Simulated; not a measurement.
A set of 12 reactions (hydrogenolysis), with CCSD(T)/CBS values in kJ/mol:

```tsv
reaction	ΔE
`CC(C)B(O)O` + H₂ → `CC(C)BO` + H₂O	115.1
`[SiH3][SiH]1CCS1` + H₂ → `C1CS[SiH2]1` + SiH₄	-16.7
`C[CH2][AlH][CH3]` + H₂ → `[CH3][AlH][CH3]` + CH₄	-85.4
`OB(F)[SiH2]S` + H₂ → `FB[SiH2]S` + H₂O	134.6
`C=C[Si](C)(N)O` + H₂ → `C[SiH](N)O` + `C=C`	-12.8
`C[C@H](F)[Si@H](F)Cl` + H₂ → `FC[SiH](F)Cl` + CH₄	-53.9
`[OH][GeH2][SiH2][SiH3]` + H₂ → `[SiH3][SiH2][GeH3]` + H₂O	-8.2
`[Cl][Al]([Cl])[SeH]` + H₂ → `[Cl][AlH][Cl]` + H₂Se	101.6
`[NH2][Al]([NH2])[Br]` + H₂ → `[NH2][AlH][NH2]` + HBr	149.1
`OC[SiH](O)[SiH3]` + H₂ → `OC[SiH2][SiH3]` + H₂O	63.2
`C[SiH2]B(O)O` + H₂ → `C[SiH2]BO` + H₂O	108.2
`CB(Cl)CF` + H₂ → `FCBCl` + CH₄	-8.4
```

Computed with an electronic-structure code on PBE0-D4/def2-TZVP structures; ΔE is electronic, products minus reactants. CCSD(T)/CBS is the MP2 limit (def2-TZVPP, def2-QZVPP) plus CCSD(T) − MP2 in def2-TZVPP, frozen cores. This one scheme is used for every species. DFT in def2-TZVPP. B3LYP here is the variant with VWN-RPA as its local correlation; programs differ in this. For Br, Ge, Se outer-core shells are correlated without core-valence functions, which leaves a few kJ/mol of doubt a bond. Scalar relativity is left out up to krypton. One conformer a species, not always the lowest.

(1) Give the mean, mean absolute and largest difference (level minus CCSD(T)/CBS, kJ/mol) for: r2SCAN-D4, PBE0-D4, ωB97X-V, PBE, r2SCAN, PBE0, B3LYP, HF/def2-TZVPP, SCS-MP2/def2-TZVPP, CCSD/def2-TZVPP, CCSD(T)/def2-TZVPP, MP2/def2-QZVPP, MP2/CBS(def2), CCSD/CBS(def2). (An estimate is asked.)

The largest T1 diagnostic in the set is 0.014, for `FB[SiH2]S` (customary mark 0.02).

CCSD(T)/CBS is a level of theory with its own doubt, and the functionals carry their triple-zeta basis error, so these figures describe this set and don't rank the functionals.

Answers

(1) The program gave:
| level | mean | mean absolute | largest |
| --- | --- | --- | --- |
| r2SCAN-D4 | 5.3 | 5.7 | 13.5 |
| PBE0-D4 | 0.2 | 2.6 | 8.3 |
| ωB97X-V | -0.5 | 3.4 | -9.4 |
| PBE | -2.6 | 4.5 | -12.0 |
| r2SCAN | 3.8 | 4.7 | 12.6 |
| PBE0 | -4.5 | 4.7 | -8.7 |
| B3LYP | -8.0 | 8.0 | -16.1 |
| HF/def2-TZVPP | -16.1 | 16.1 | -35.5 |
| SCS-MP2/def2-TZVPP | -0.7 | 3.4 | -10.1 |
| CCSD/def2-TZVPP | -4.7 | 4.7 | -10.3 |
| CCSD(T)/def2-TZVPP | -0.8 | 2.5 | -5.5 |
| MP2/def2-QZVPP | 4.7 | 4.7 | 8.4 |
| MP2/CBS(def2) | 5.2 | 5.2 | 11.1 |
| CCSD/CBS(def2) | -3.9 | 3.9 | -6.1 |

Wall times of runs on species here (2 to 15 atoms): PBE0-D4/def2-TZVPP single point (31 runs), 0.05 to 16 s each on 2 to 4 threads, plus one NVIDIA H100 GPU for 2 of the runs; wB97X-V/def2-TZVPP single point (31 runs), 0.15 to 17 s each on 2 to 4 threads, plus one NVIDIA H100 GPU for 2 of the runs; PBE0-D4/def2-TZVP relaxation (31 runs), 0.15 s to 2.2 min each on 2 to 4 threads, plus one NVIDIA H100 GPU for 2 of the runs; PBE0-D4/def2-TZVP vibrational analysis (22 runs), 0.15 s to 3.6 min each on 2 to 4 threads. They ran on various AMD EPYC, Arm Neoverse and Intel Xeon processors (where recorded). Some hosts and some GPUs were shared, and the program was a development build.
